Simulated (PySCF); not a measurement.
Isomers of C4H14N2Si3, mass 174.046 u with the commonest isotopes. Method used: PBE0/pcSseg-1 in PySCF (dipole) on a GFN2-xTB geometry, gas phase. One conformer each, none proved a minimum here; rigid rotors.

Question: Order these by radius of gyration √(Σ m r²/M), largest first.
A. `[CH3:1][C@@H:2]([SiH3:3])[Si@:4]([NH2:5])([C:6]#[N:7])[CH2:8][SiH3:9]` with C1–C2–Si4–N5 -67°, C2–Si4–N5–H 171° and -48°, C2–Si4–C8–Si9 52°
B. `[CH3:1][SiH2:2][N:3]([SiH3:4])[SiH2:5][CH2:6][CH2:7][C:8]#[N:9]` with C1–Si2–N3–Si4 -22°, Si2–N3–Si5–C6 -151°, N3–Si5–C6–C7 50°, Si5–C6–C7–C8 -178°
C. `[SiH3:1][C@H:2]([CH:3]1[CH2:4][CH2:5]1)[SiH:6]1[NH:7][SiH2:8][NH:9]1` with Si1–C2–C3–C4 80°, Si1–C2–Si6–N7 64°

Answer: B (2.723 Å), A (2.442 Å), C (2.371 Å).

Question: Order these by rotational constant C, largest first.
A. `[CH3:1][SiH2:2][N:3]([SiH3:4])[SiH2:5][CH2:6][CH2:7][C:8]#[N:9]` with C1–Si2–N3–Si4 -22°, Si2–N3–Si5–C6 -151°, N3–Si5–C6–C7 50°, Si5–C6–C7–C8 -178°
B. `[SiH3:1][C@H:2]([CH:3]1[CH2:4][CH2:5]1)[SiH:6]1[NH:7][SiH2:8][NH:9]1` with Si1–C2–C3–C4 80°, Si1–C2–Si6–N7 64°
C. `[H]/[N:1]=[CH:2]/[C@@H:3]([C@@H:4]1[CH2:5][SiH2:6]1)[N:7]([SiH3:8])[SiH3:9]` with N1–C2–C3–C4 18°, C2–C3–C4–C5 48°, C2–C3–N7–Si8 143°
D. `[CH3:1][C@@H:2]([SiH3:3])[Si@:4]([NH2:5])([C:6]#[N:7])[CH2:8][SiH3:9]` with C1–C2–Si4–N5 -67°, C2–Si4–N5–H 171° and -48°, C2–Si4–C8–Si9 52°

Answer: C (604.3 MHz), D (574.3 MHz), B (557.2 MHz), A (424.1 MHz).

Question: Order these by dipole moment, largest first.
A. `[H]/[N:1]=[CH:2]/[C@@H:3]([C@@H:4]1[CH2:5][SiH2:6]1)[N:7]([SiH3:8])[SiH3:9]` with N1–C2–C3–C4 18°, C2–C3–C4–C5 48°, C2–C3–N7–Si8 143°
B. `[CH3:1][C@@H:2]([SiH3:3])[Si@:4]([NH2:5])([C:6]#[N:7])[CH2:8][SiH3:9]` with C1–C2–Si4–N5 -67°, C2–Si4–N5–H 171° and -48°, C2–Si4–C8–Si9 52°
C. `[CH3:1][SiH2:2][N:3]([SiH3:4])[SiH2:5][CH2:6][CH2:7][C:8]#[N:9]` with C1–Si2–N3–Si4 -22°, Si2–N3–Si5–C6 -151°, N3–Si5–C6–C7 50°, Si5–C6–C7–C8 -178°
D. `[SiH3:1][C@H:2]([CH:3]1[CH2:4][CH2:5]1)[SiH:6]1[NH:7][SiH2:8][NH:9]1` with Si1–C2–C3–C4 80°, Si1–C2–Si6–N7 64°

Answer: C (4.27 D), B (3.90 D), A (1.93 D), D (0.77 D).

| SMILES | point group | Ia (u·Å²) | Ib (u·Å²) | Ic (u·Å²) | κ | μa (D) | μb (D) | μc (D) |
| --- | --- | --- | --- | --- | --- | --- | --- | --- |
| [SiH3][C@H](C1CC1)[SiH]1N[SiH2]N1 | C1 | 355.91 | 693.26 | 907.01 | -0.60 | 0.02 | 0.77 | 0.01 |
| C[SiH2]N([SiH3])[SiH2]CCC#N | C1 | 293.31 | 1096.42 | 1191.57 | -0.94 | 4.22 | 0.67 | 0.05 |
| [H]/N=C/[C@@H]([C@@H]1C[SiH2]1)N([SiH3])[SiH3] | C1 | 325.81 | 777.91 | 836.26 | -0.90 | 0.75 | 1.10 | 1.40 |
| C[C@@H]([SiH3])[Si@](N)(C#N)C[SiH3] | C1 | 448.41 | 746.95 | 879.97 | -0.63 | 0.34 | 2.92 | 2.57 |

Time and hardware: 4 timed runs behind this (PBE0/pcSseg-1 NMR shielding; inputs of 23 atoms) took 97 s to 2.7 min of wall time each, on one thread of Arm Neoverse N1 or Intel Xeon (where recorded). Some hosts were shared with other jobs.
